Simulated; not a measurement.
Species: SnH2Cl2, charge 0, singlet. SnH2Cl2 (SMILES [Cl][SnH2][Cl]).
B3LYP-D3(BJ)/def2-TZVP minimum from the program:
```
Sn
H 1 1.6995
H 1 1.6995 2 118.62
Cl 1 2.3379 2 107.76 3 -122.65
Cl 1 2.3379 2 107.76 3 122.65
```
Charge 0, spin multiplicity 1.

Total energies in hartree. Radicals and triplets start from unrestricted determinants; spin-orbit coupling is neglected. Correlated methods leave the cores frozen (noble-gas shells, and filled d and f shells in the p block). Past Kr the def2 sets carry scalar-relativistic core potentials. Where a partner has so few electrons that a lower coupled-cluster level is exact, that level stands in. Spin-orbit terms, left out, reach several kcal/mol for Br and I, and more for heavier atoms.

```tsv
species	HF/def2-TZVPP	CCSD(T)/def2-TZVPP	HF/def2-QZVPP	CCSD(T)/def2-QZVPP	CCSD(T)/def2-SVP	CCSDT(Q)/def2-SVP
1: SnH2Cl2 (SMILES [Cl][SnH2][Cl])	-1133.62614	-1134.17562	-1133.65446	-1134.25313	-1133.69036	-1133.69192
2: Sn (triplet)	-213.33992	-213.39742	-213.34066	-213.40091	-213.38486	-213.38510
3: Cl (doublet)	-459.47685	-459.66464	-459.48954	-459.69535	-459.44599	-459.44629
4: H (doublet)	-0.49981	-0.49981	-0.49998	-0.49998	-0.49928	-0.49928
```

Q: Work out the atomisation energy (electronic, to ground-state atoms) in kJ/mol: take Hartree-Fock from def2-QZVPP, extrapolate the CCSD(T) correlation energy as X^-3 (X = 3, 4), and add CCSDT(Q) - CCSD(T) in def2-SVP. 1 hartree = 2625.5 kJ/mol.

A: 
Species 1: correlation (64·(-0.59867) - 27·(-0.54948))/37 = -0.63457; step -0.00156; E1 = -1133.65446 + (-0.63457) + (-0.00156) = -1134.29059
Species 2: correlation (64·(-0.06025) - 27·(-0.05750))/37 = -0.06226; step -0.00024; E2 = -213.34066 + (-0.06226) + (-0.00024) = -213.40316
Species 3: correlation (64·(-0.20581) - 27·(-0.18779))/37 = -0.21896; step -0.00030; E3 = -459.48954 + (-0.21896) + (-0.00030) = -459.70880
Species 4: correlation (64·(0.00000) - 27·(0.00000))/37 = 0.00000; step +0.00000; E4 = -0.49998 + (0.00000) + (+0.00000) = -0.49998
-1·E1 +1·E2 +2·E3 +2·E4 = 0.46987 hartree = 1233.6 kJ/mol.
